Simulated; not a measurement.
Species: CAgO (charge +1, singlet). SMILES: O=[C+][Ag]

Atoms: Ag1, C2, O3. Bonds: Ag1-C2, C2-O3.

Optimised bond lengths (Å) and angles (degrees) at several levels: SVWN5/def2-TZVP with the program; B3LYP-D3(BJ)/def2-TZVP with the program; wB97X-V/def2-TZVP with the program.

```csv
coordinate,SVWN5/def2-TZVP,B3LYP-D3(BJ)/def2-TZVP,wB97X-V/def2-TZVP
Ag1-C2,1.990,2.152,[?]
C2-O3,1.119,1.114,[?]
Ag1-C2-O3,180.0,180.0,[?]
```

**Question.** What belongs in the gaps?

**Answer.** 
- Ag1-C2, wB97X-V/def2-TZVP: 2.175
- C2-O3, wB97X-V/def2-TZVP: 1.114
- Ag1-C2-O3, wB97X-V/def2-TZVP: 180.0
